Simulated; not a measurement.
All values below come from frozen-core CCSD(T)/cc-pVTZ // PBE0-D3(BJ)/def2-TZVP.

Input:
```yaml
crystal:
  periodic: [false, false, false]
  atoms:
    - { symbol: C, position_ang: [-0.239856, 0.365572, 0.0] }
    - { symbol: Cl, position_ang: [1.344935, -0.079262, -0.000004] }
    - { symbol: H, position_ang: [-1.105079, -0.28631, 0.000004] }
basis:
  gaussian: { orbitals: cc-pVTZ }
correlation:
  method: ccsd_t
magnetization:
  spin_polarized: true
  initial_magnetization: 2
```

Output:

```
Functional definition: HF
456 factors; integrals over basis functions are off by at most 1.4e-3 eV
mean field evaluation 1: about -13546.3883 eV, gradient 1.1e1 eV
mean field evaluation 2: about -13546.3923 eV, gradient 1.1e1 eV
mean field evaluation 4: about -13547.7817 eV, gradient 2.7e0 eV
mean field evaluation 8: about -13547.9423 eV, gradient 1.9e-1 eV
mean field evaluation 16: about -13547.9069 eV, gradient 1.1e0 eV
mean field -13547.94305315 eV, -497.8777240777 hartree, gradient 6.4e-6 eV, S^2 2.021828; 0 other end points of the search recorded, 0 dependent functions left out
6 core orbitals not correlated
reference -13547.94305315 eV, -497.8777240777 hartree; 7, 5 occupied and 65, 67 virtual orbitals, 456 factors
second order -8.11114714 eV of doubles, -0.00000000 eV of singles
cycle   1  -8.63596709 eV  change   -5.2e-1 eV  update   6.6e-2
cycle   2  -8.87165273 eV  change   -2.4e-1 eV  update   2.3e-2
cycle   3  -8.92640668 eV  change   -5.5e-2 eV  update   1.6e-2
cycle   4  -8.92488942 eV  change    1.5e-3 eV  update   7.1e-3
cycle   5  -8.92619329 eV  change   -1.3e-3 eV  update   2.6e-3
cycle   6  -8.92655435 eV  change   -3.6e-4 eV  update   8.8e-4
cycle   7  -8.92661244 eV  change   -5.8e-5 eV  update   3.3e-4
cycle   8  -8.92659251 eV  change    2.0e-5 eV  update   1.2e-4
cycle   9  -8.92657204 eV  change    2.0e-5 eV  update   5.2e-5
cycle  10  -8.92658030 eV  change   -8.3e-6 eV  update   1.9e-5
cycle  11  -8.92658538 eV  change   -5.1e-6 eV  update   7.6e-6
perturbative correction -0.36425475 eV, -0.0133861152 hartree
Total energy: -13557.23389328 eV, -498.2191561548 hartree
```
